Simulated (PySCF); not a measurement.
Species: 1,3-dimethyl-2-imidazolidione, C₅H₁₀N₂O.
SMILES: `CN1CCN(C)C1=O`

The closed-shell ground state was solved at several levels (PySCF, density fitting, gas phase, non-relativistic). One conformer (not necessarily the lowest) at the PBE0-D3(BJ)/def2-TZVP geometry, without solvent, vibrations or thermal averaging.

```csv
level,basis functions,total energy (Eh),HOMO (eV),LUMO (eV),gap (eV),dipole (D)
B97-2/pcSseg-2,428,-381.3081,-6.40,0.47,6.87,3.97
KT3/pcSseg-2,428,-387.2504,-5.47,-0.43,5.04,3.78
wB97X-D/pcSseg-2,428,-381.3221,-8.49,2.12,10.61,4.07
```

**Question.** What might PBE0/pcSseg-2 (428 basis functions) give for the same quantities?

**Answer.** Total energy -381.0091 Eh, HOMO -6.64 eV, LUMO 0.43 eV, gap 7.07 eV, dipole 4.00 D.

**Question.** Over all these levels, which gives the widest orbital gap and which the narrowest?

**Answer.** wB97X-D/pcSseg-2 (range-separated hybrid) has the widest, 10.61 eV, and KT3/pcSseg-2 (GGA) the narrowest, 5.04 eV. From the narrowest to the widest the HOMO moves by -3.02 eV and the LUMO by +2.55 eV.

**Question.** In the pcSseg-2 basis, how does the gap go with the fixed share of exact exchange?

**Answer.** KT3 (0 %) 5.04 eV; B97-2 (21 %) 6.87 eV; PBE0 (25 %) 7.07 eV. Each rise in the share widens the gap here.

**Question.** How far do the dipole and the HOMO energy spread over the levels?

**Answer.** The dipole runs from 3.78 to 4.07 D (mean 3.95 D) and the HOMO from -8.49 to -5.47 eV.

Note: wB97X-D ran without an empirical dispersion term, which enters the total energy and its gradient alone.

Wall-clock times with 18 atoms in the input: B97-2/pcSseg-2 NMR shielding, 50 s; PBE0/pcSseg-2 NMR shielding, 57 s; KT3/pcSseg-2 NMR shielding, 63 s; wB97X-D/pcSseg-2 NMR shielding, 63 s. They ran on 2 threads of AMD EPYC 7R13. Each time covers all that its run computed. The hosts were shared with other jobs.
